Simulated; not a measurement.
Values are calculated unless marked as measured or tabulated.
Bk, 97 electrons, occupied as [Hg] 5f9.5 6p5.5 7s2 (fractional occupations, a model configuration).

Level of theory: Dirac Kohn-Sham, PBEsol, spin-unpolarised, spherical densities, point nucleus; open shells are shared between the two j in proportion to 2j + 1 (a radial shooting solver on a logarithmic mesh with Libxc functionals).

Energy parts (eV):
total: -876779.34
kinetic: 1111829.40
electron-nucleus: -2298985.54
Hartree: 324568.51
exchange-correlation: -14191.70

Orbitals (lengths in bohr, moments of r in powers of bohr; r(max) is where P^2 peaks; r(90%) holds 90 % of the orbital's charge):
orbital	occ.	eigenvalue (eV)	r(90%)	<r^4>	r(max)	<r^2>	small-component weight
1s1/2	2	-131968.0	0.0234	1.463e-07	0.007335	0.0002240	1.45e-01
2s1/2	2	-25151.61	0.0826	0.00001932	0.04464	0.003272	3.45e-02
2p1/2	2	-24283.58	0.0712	0.00001088	0.03137	0.002229	3.46e-02
2p3/2	4	-19283.53	0.0858	0.00002261	0.04099	0.003389	2.86e-02
3s1/2	2	-6453.086	0.201	0.0006866	0.1264	0.02123	1.19e-02
3p1/2	2	-6060.416	0.193	0.0005773	0.1167	0.01897	1.19e-02
3p3/2	4	-4892.192	0.220	0.0009816	0.1357	0.02504	1.01e-02
3d3/2	4	-4287.411	0.196	0.0006123	0.1038	0.01865	9.98e-03
3d5/2	6	-4058.144	0.203	0.0007101	0.1088	0.02025	9.56e-03
4s1/2	2	-1692.250	0.420	0.01357	0.2807	0.09736	4.42e-03
4p1/2	2	-1513.031	0.422	0.01365	0.2762	0.09652	4.31e-03
4p3/2	4	-1200.279	0.475	0.02194	0.3124	0.1229	3.62e-03
4d3/2	4	-920.3352	0.479	0.02229	0.2993	0.1205	3.41e-03
4d5/2	6	-864.0110	0.494	0.02531	0.3095	0.1287	3.25e-03
4f5/2	6	-495.1340	0.492	0.02463	0.2598	0.1186	2.91e-03
4f7/2	8	-479.8093	0.499	0.02617	0.2642	0.1224	2.84e-03
5s1/2	2	-382.8213	0.848	0.2289	0.5749	0.4045	1.50e-03
5p1/2	2	-310.5717	0.884	0.2687	0.5885	0.4345	1.39e-03
5p3/2	4	-231.7815	0.999	0.4383	0.6618	0.5543	1.14e-03
5d3/2	4	-126.9945	1.13	0.7019	0.7054	0.6823	9.31e-04
5d5/2	6	-115.3083	1.17	0.8121	0.7288	0.7329	8.75e-04
6s1/2	2	-53.9673	1.90	5.739	1.215	1.990	3.57e-04
6p1/2	1.83333	-32.9725	2.16	9.619	1.322	2.521	2.82e-04
6p3/2	3.66667	-20.9317	2.59	19.78	1.538	3.566	1.98e-04
7s1/2	2	-4.0156	5.84	503.5	3.329	17.77	3.55e-05
5f5/2	4.07143	-3.8825	2.03	10.57	0.8925	1.967	4.21e-04
5f7/2	5.42857	-2.4574	2.16	15.18	0.9118	2.218	3.94e-04

The highest occupied level is 5f7/2 at -2.457 eV. Summed over all electrons, <r^2> = 92.51 bohr^2, which gives a Langevin (diamagnetic) susceptibility term of -73.3 x 10^-6 cm^3/mol. The density falls to 0.001 e/bohr^3 at r = 5.12 bohr.

Timing: the run behind this took 0.3 s of wall time on one thread (processor not recorded).
